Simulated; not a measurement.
Results of a calculation; reference values are marked as such.
Sc3+, configuration [Ne] 3p6 3d2 (not the ground configuration). Level of theory: non-relativistic Kohn-Sham, TPSS, spin-polarised, spherical densities, point nucleus; open shells are filled with parallel spins first; meta-GGA in the generalised Kohn-Sham scheme (a radial shooting solver on a logarithmic mesh with Libxc functionals).

Radial electron density D(r) = 4 pi r^2 rho(r):

r (bohr),D(r) (e/bohr),spin D(r)
0.008995,4.269,-0.000372
0.01014,5.173,-0.000450
0.01143,6.229,-0.000541
0.01289,7.450,-0.000647
0.01454,8.842,-0.000766
0.01639,10.40,-0.000900
0.01848,12.12,-0.00105
0.02083,13.97,-0.00120
0.02368,16.04,-0.00138
0.0267,17.99,-0.00154
0.0301,19.88,-0.00170
0.03394,21.59,-0.00184
0.03827,23.02,-0.00197
0.04315,24.04,-0.00208
0.04865,24.56,-0.00217
0.05485,24.52,-0.00225
0.06185,23.92,-0.00234
0.06973,22.86,-0.00246
0.07862,21.50,-0.00263
0.08864,20.09,-0.00284
0.09995,18.95,-0.00300
0.1136,18.34,-0.00286
0.1281,18.57,-0.00194
0.1444,19.60,0.000597
0.1628,21.28,0.00607
0.1836,23.22,0.0165
0.207,24.91,0.0346
0.2334,25.78,0.0636
0.2631,25.43,0.107
0.2967,23.68,0.167
0.3345,20.71,0.249
0.3771,17.00,0.356
0.4252,13.20,0.491
0.4794,9.981,0.652
0.5449,7.734,0.849
0.6144,6.869,1.05
0.6927,6.956,1.24
0.781,7.492,1.40
0.8806,7.934,1.51
0.9929,7.879,1.54
1.119,7.200,1.48
1.262,6.020,1.33
1.423,4.588,1.13
1.605,3.172,0.897
1.809,1.983,0.658
2.04,1.121,0.441
2.318,0.5486,0.260
2.614,0.2550,0.145
2.947,0.1079,0.0726
3.323,0.04120,0.0319
3.747,0.01397,0.0120
4.224,0.004103,0.00378
4.763,0.001013,0.000972

D(r) has 3 maxima, at r = 0.0510, 0.241, 0.924 bohr, and minima at 0.116, 0.639 bohr, inside which lie 2.14, 10.57 electrons.

The run behind this took 0.07 s on one thread (processor not recorded).
